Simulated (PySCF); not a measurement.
H8N2Si3. Atoms are numbered in the order given.

```xyz
13

N      2.3435     0.0273     1.0419
Si     1.0728    -0.4269    -0.0538
Si    -1.0716    -0.8770     0.8396
N     -1.6927     0.2980    -0.3155
Si    -0.3754     1.0917    -1.1826
H      2.1558     0.7159     1.7648
H      3.2904     0.1308     0.6882
H      1.6309    -1.4795    -0.9529
H     -1.6665    -2.2411     0.6726
H     -1.2838    -0.4993     2.2752
H     -2.6794     0.5056    -0.4507
H     -0.2307     2.5490    -0.8563
H     -0.5344     1.0131    -2.6711
```
Charge 0, spin multiplicity 1.

Coordinates come from a B3LYP-D3(BJ)/def2-SVP optimisation. The structure was generated by enumeration, and PubChem lists no compound with its InChIKey, so it may never have been made. One conformer was computed; it need not be the lowest.

Method: HF/def2-TZVP run with PySCF.

ESP charges are fitted to the potential on shells at 1.4 to 2.0 van der Waals radii. Atomic charges (e):

| atom | IAO | ESP fit | meta-Löwdin | Löwdin |
|---|---|---|---|---|
| N1 | -0.89 | -1.04 | -0.77 | -0.31 |
| Si2 | 0.60 | 0.46 | 0.50 | 0.10 |
| Si3 | 0.74 | 0.35 | 0.61 | ___ |
| N4 | -1.01 | -0.66 | -0.87 | ___ |
| Si5 | 0.71 | 0.20 | 0.58 | ___ |
| H6 | 0.26 | 0.39 | 0.23 | 0.15 |
| H7 | 0.26 | 0.40 | 0.23 | 0.15 |
| H8 | -0.16 | -0.10 | -0.13 | -0.05 |
| H9 | -0.18 | -0.12 | -0.15 | ___ |
| H10 | -0.19 | -0.09 | -0.16 | ___ |
| H11 | 0.26 | 0.36 | 0.23 | ___ |
| H12 | -0.20 | -0.08 | -0.16 | ___ |
| H13 | -0.19 | -0.08 | -0.15 | ___ |

### Question
What belongs in the gaps? (Estimate from the structure and the level; the computed values follow.)

### Answer

- Si3, Löwdin: 0.16
- N4, Löwdin: -0.26
- Si5, Löwdin: 0.15
- H9, Löwdin: -0.06
- H10, Löwdin: -0.06
- H11, Löwdin: 0.15
- H12, Löwdin: -0.07
- H13, Löwdin: -0.06

Computed Mayer and Wiberg (Löwdin basis) orders of the bonds:
```tsv
bond	Mayer	Wiberg
N1–Si2	1.04	1.50
Si2–Si3	0.94	1.01
Si3–N4	1.04	1.37
Si2–Si5	0.93	1.02
N4–Si5	1.03	1.36
N1–H6	0.92	0.96
N1–H7	0.92	0.96
Si2–H8	0.96	0.92
Si3–H9	0.95	0.95
Si3–H10	0.95	0.95
N4–H11	0.91	0.93
Si5–H12	0.95	0.95
Si5–H13	0.95	0.95
```
